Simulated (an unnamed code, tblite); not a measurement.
AlEt3 adduct: gap (eV) at several levels, gas phase, relaxed structures; the unnamed code, xTB through tblite. The structures are stationary points that may keep the symmetry of their start.

| species | state | geometry | GFN1-xTB | GFN2-xTB | PBE-D4/def2-SVP | r2SCAN-D4/def2-TZVP | PBE0-D4/def2-SVP | PBE0-D4/def2-TZVP |
| --- | --- | --- | --- | --- | --- | --- | --- | --- |
| Al(PH3)Et3 (C6H18AlP) | singlet | r2SCAN-D4/def2-SVP | 4.08 | 3.20 | 4.40 | 4.67 | 6.55 | 6.33 |
| Al(CNMe)Et3 (C8H18AlN) | singlet | PBE0-D4/def2-SVP | 2.49 | 1.50 | 3.13 | 3.52 | 5.32 | 5.30 |
| Al(NMe3)Et3 (C9H24AlN) | singlet | PBE-D4/def2-SVP | 5.71 | 6.53 | 5.07 | 5.55 | 7.20 | 6.82 |
| Al(NH2tBu)Et3 (C10H26AlN) | singlet | PBE-D4/def2-SVP | 5.67 | 6.40 | 4.52 | 4.96 | 6.65 | 6.24 |

(1) Estimate the rows for Al(SeMe2)Et3 (C8H21AlSe) (singlet, PBE-D4/def2-SVP geometry); Al(NHMe2)Et3 (C8H22AlN) (singlet, PBE-D4/def2-SVP geometry).

(1) 
| species | state | geometry | GFN1-xTB | GFN2-xTB | PBE-D4/def2-SVP | r2SCAN-D4/def2-TZVP | PBE0-D4/def2-SVP | PBE0-D4/def2-TZVP |
| --- | --- | --- | --- | --- | --- | --- | --- | --- |
| Al(SeMe2)Et3 (C8H21AlSe) | singlet | PBE-D4/def2-SVP | 3.22 | 3.08 | 3.92 | 4.28 | 6.09 | 5.96 |
| Al(NHMe2)Et3 (C8H22AlN) | singlet | PBE-D4/def2-SVP | 5.64 | 6.45 | 4.81 | 5.25 | 6.97 | 6.56 |

Over the 6 species that have every level, the mean is 4.47 at GFN1-xTB, 4.53 at GFN2-xTB, 4.31 at PBE-D4/def2-SVP, 4.71 at r2SCAN-D4/def2-TZVP, 6.46 at PBE0-D4/def2-SVP, 6.20 at PBE0-D4/def2-TZVP. Orbital gaps grow with the share of exact exchange and aren't one observable across functionals.

Cost: timed runs behind this (inputs of 26 to 38 atoms), on various AMD EPYC, Arm Neoverse and Intel Xeon processors. For example: PBE0-D4/def2-TZVP single point in the unnamed code (14 runs), 9.5 s to 6.8 min each on 4 to 6 threads. The times give a sense of scale. The hosts were shared, so the times are rough. The unnamed code was a development build.
